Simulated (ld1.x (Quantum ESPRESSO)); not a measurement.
Tc: TM pseudisation with LDA (PZ), fully relativistic reference atom.

The input file (ld1.x (Quantum ESPRESSO) 7.5):

```
&input
   title='Tc', zed=43., rel=2, dft='PZ', iswitch=3,
   config='[Kr] 4d6 5s1 5p0', rel_dist='average',
   nld=5, rlderiv=4.55, eminld=-2.0, emaxld=5.0, deld=0.02
 /
 &inputp
   pseudotype=2, tm=.true., lloc=1,
   nlcc=.false.,
   file_pseudopw='Tc.UPF', file_wfcaegen='ae.wfc', file_wfcncgen='nc.wfc', file_beta='beta', file_chi='chi'
 /
3
5S  1  0   1.00   0.00  2.25  2.25  0.0
4D  3  2   6.00   0.00  2.30  2.30  0.0
5P  2  1   0.00   0.00  4.20  4.20  0.0
 &test
   configts(1)='4d6 5s1 5p0'
 /
```

Command:

```bash
ld1.x < Tc.in > Tc.out
```

The program printed (shortened: banner, matrices, multipoles, cross overlaps and the repeated all-electron block are left out):

```
Program LD1 v.7.5
     --------------------------- All-electron run ----------------------------

     Tc
     dirac relativistic calculation

     atomic number is 43.00
     dft =PZ   lsd =0 sic =0 latt =0  beta=0.20 tr2=1.0E-14
     Exchange-correlation= PZ
                           (   1   1   0   0   0   0   0)
     mesh =1231 r(mesh) = 100.86670 a.u. xmin = -7.00 dx = 0.01250
     1 Ry =  13.60569312 eV, c = 137.03599908

     n l j   nl                  e(Ry)          e(Ha)          e(eV)
     Spin orbit split results
     1 0 0.5 1S 1( 2.00)     -1530.7499      -765.3749    -20826.9133
     2 0 0.5 2S 1( 2.00)      -218.1951      -109.0976     -2968.6956
     2 1 0.5 2P 1( 2.00)      -201.3225      -100.6612     -2739.1321
     2 1 1.5 2P 1( 4.00)      -192.6451       -96.3225     -2621.0695
     3 0 0.5 3S 1( 2.00)       -37.7720       -18.8860      -513.9137
     3 1 0.5 3P 1( 2.00)       -31.2824       -15.6412      -425.6194
     3 1 1.5 3P 1( 4.00)       -29.8303       -14.9152      -405.8622
     4 0 0.5 4S 1( 2.00)        -5.1721        -2.5861       -70.3700
     4 1 0.5 4P 1( 2.00)        -3.2753        -1.6377       -44.5633
     4 1 1.5 4P 1( 4.00)        -3.0578        -1.5289       -41.6029
     3 2 1.5 3D 1( 4.00)       -18.3035        -9.1517      -249.0314
     3 2 2.5 3D 1( 6.00)       -18.0241        -9.0120      -245.2299
     4 2 1.5 4D 1( 2.40)        -0.3546        -0.1773        -4.8244
     4 2 2.5 4D 1( 3.60)        -0.3354        -0.1677        -4.5632
     5 0 0.5 5S 1( 1.00)        -0.3258        -0.1629        -4.4322
     5 1 0.5 5P 1( 0.00)        -0.0867        -0.0433        -1.1793
     5 1 1.5 5P 1( 0.00)        -0.0784        -0.0392        -1.0664
     Averaged results
     1 0     1S 1( 2.00)     -1530.7499      -765.3749    -20826.9133
     2 0     2S 1( 2.00)      -218.1951      -109.0976     -2968.6956
     2 1     2P 1( 6.00)      -195.5375       -97.7688     -2660.4237
     3 0     3S 1( 2.00)       -37.7720       -18.8860      -513.9137
     3 1     3P 1( 6.00)       -30.3144       -15.1572      -412.4479
     4 0     4S 1( 2.00)        -5.1721        -2.5861       -70.3700
     4 1     4P 1( 6.00)        -3.1303        -1.5651       -42.5897
     3 2     3D 1(10.00)       -18.1358        -9.0679      -246.7505
     4 2     4D 1( 6.00)        -0.3431        -0.1715        -4.6677
     5 0     5S 1( 1.00)        -0.3258        -0.1629        -4.4322
     5 1     5P 1( 0.00)        -0.0811        -0.0406        -1.1040

     final scf error:  4.6E-15 reached in  30 iterations

     Etot =   -8563.933448 Ry,   -4281.966724 Ha, -116518.250421 eV

     Ekin =    8893.301588 Ry,    4446.650794 Ha,  120999.532253 eV
     Encl =  -20712.245661 Ry,  -10356.122831 Ha, -281804.458355 eV
     Eh   =    3503.424991 Ry,    1751.712495 Ha,   47666.525302 eV
     Exc  =    -248.414365 Ry,    -124.207183 Ha,   -3379.849622 eV

     normalization and overlap integrals

     s(1S/1S) =  1.000000  <r> =   0.0343  <r2> =    0.0016  r(max) =   0.0224
     s(2S/2S) =  1.000000  <r> =   0.1494  <r2> =    0.0264  r(max) =   0.1257
     s(2P/2P) =  1.000000  <r> =   0.1272  <r2> =    0.0199  r(max) =   0.0979
     s(2P/2P) =  1.000000  <r> =   0.1318  <r2> =    0.0212  r(max) =   0.1017
     s(3S/3S) =  1.000000  <r> =   0.4160  <r2> =    0.1983  r(max) =   0.3730
     s(3P/3P) =  1.000000  <r> =   0.4096  <r2> =    0.1954  r(max) =   0.3593
     s(3P/3P) =  1.000000  <r> =   0.4203  <r2> =    0.2055  r(max) =   0.3684
     s(4S/4S) =  1.000000  <r> =   1.0598  <r2> =    1.2751  r(max) =   0.9525
     s(4P/4P) =  1.000000  <r> =   1.1576  <r2> =    1.5401  r(max) =   1.0013
     s(4P/4P) =  1.000000  <r> =   1.1896  <r2> =    1.6271  r(max) =   1.0266
     s(3D/3D) =  1.000000  <r> =   0.3973  <r2> =    0.1896  r(max) =   0.3092
     s(3D/3D) =  1.000000  <r> =   0.4008  <r2> =    0.1928  r(max) =   0.3131
     s(4D/4D) =  1.000000  <r> =   1.8212  <r2> =    4.1754  r(max) =   1.2857
     s(4D/4D) =  1.000000  <r> =   1.8515  <r2> =    4.3263  r(max) =   1.3019
     s(5S/5S) =  1.000000  <r> =   3.4340  <r2> =   13.5980  r(max) =   2.8258
     s(5P/5P) =  1.000000  <r> =   4.9504  <r2> =   29.0789  r(max) =   3.8145
     s(5P/5P) =  1.000000  <r> =   5.1300  <r2> =   31.2450  r(max) =   3.9602

     ------------------------ End of All-electron run ------------------------

     --------------------- Generating NC pseudopotential ---------------------

      Generating local pot.: lloc=1, j= 0.50, matching radius rcloc =   4.2000

      Generating local pot.: lloc=1, j= 1.50, matching radius rcloc =   4.2000

     Fully relativistic calculation: |psi|^2

     Wfc 5S LC norm =  0.99996798 SC norm =  0.00003140 missing  0.00000062

     Wfc 4D LC norm =  0.99987445 SC norm =  0.00012554 missing  0.00000001

     Wfc 4D LC norm =  0.99987778 SC norm =  0.00012206 missing  0.00000017

      Wfc   5S  rcut= 2.256  Using Troullier-Martins method

      Wfc   4D  rcut= 2.314  Using Troullier-Martins method

      Wfc   4D  rcut= 2.314  Using Troullier-Martins method

     ------------------- End of pseudopotential generation -------------------

     Computing logarithmic derivative in   4.57254
     Computing logarithmic derivative in   4.57254
     Computing the partial wave expansion
     R is outside the sphere for l=    0 j= 0.50
       no projector for channel:   1
       no projector for channel:   1
     R is outside the sphere for l=    2 j= 1.50
     R is outside the sphere for l=    2 j= 2.50

     ---------------------- Testing the pseudopotential ----------------------

     Tc
     dirac relativistic calculation

     atomic number is 43.00   valence charge is  7.00
     dft =PZ   lsd =0 sic =0 latt =0  beta=0.20 tr2=1.0E-14
     mesh =1231 r(mesh) = 100.86670 xmin = -7.00 dx = 0.01250

     n l  j  nl             e AE (Ry)       e PS (Ry)    De AE-PS (Ry)
     3 2 1.5 4D   1( 2.40)       -0.35459       -0.35459       -0.00000
     3 2 2.5 4D   1( 3.60)       -0.33539       -0.33539        0.00000
     1 0 0.5 5S   1( 1.00)       -0.32576       -0.32576       -0.00000
     2 1 0.5 5P   1( 0.00)       -0.08668       -0.08102       -0.00566  !
     2 1 1.5 5P   1( 0.00)       -0.07838       -0.08102        0.00264

     eps = 5.0E-16  iter = 10

     Etot =   -8563.933448 Ry,   -4281.966724 Ha, -116518.250421 eV
     Etotps =   -22.813653 Ry,     -11.406826 Ha,    -310.395561 eV

     Ekin =      24.101079 Ry,      12.050539 Ha,     327.911880 eV
     Encl =     -40.840707 Ry,     -20.420354 Ha,    -555.666130 eV
     Ehrt =      21.898191 Ry,      10.949095 Ha,     297.940066 eV
     Ecxc =      -4.800354 Ry,      -2.400177 Ha,     -65.312139 eV
     Epseu=     -23.171862 Ry,     -11.585931 Ha,    -315.269238 eV

     ---------------------- End of pseudopotential test ----------------------
```

Generation and configuration tests took about 1.5 s on one core of a shared server CPU.
